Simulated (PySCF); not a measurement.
# How methods differ on the excitation energy of At

At [Xe] 4f14 5d10 6s2 6p5 (2P) → At [Xe] 4f14 5d10 6s2 6p4 7s1 (4P), as a difference of total energies. All numbers are calculated (PySCF 2.14, scalar relativity by spin-free X2C-1e, in aug-cc-pVQZ-DK3 (10s9p7d4f2g, 118 functions)). Correlated levels: valence: [Xe] 4f14 5d10 frozen. The calculations carry no spin-orbit coupling.

| method | excitation energy (cm⁻¹) |
| --- | --- |
| UHF | 45310 |
| MP2 (valence) | 49004 |
| SCS-MP2 (valence) | 50110 |
| CCSD (valence) | 49242 |
| CCSD(T) (valence) | 49314 |

Spin-orbit coupling is strong in these open shells (close to jj coupling). The scalar numbers leave it out and a first-order estimate fails, so it can dominate the gap to the real levels.

The promoted electron is Rydberg-like, and one or two diffuse shells describe it only roughly, which tends to raise the upper state.
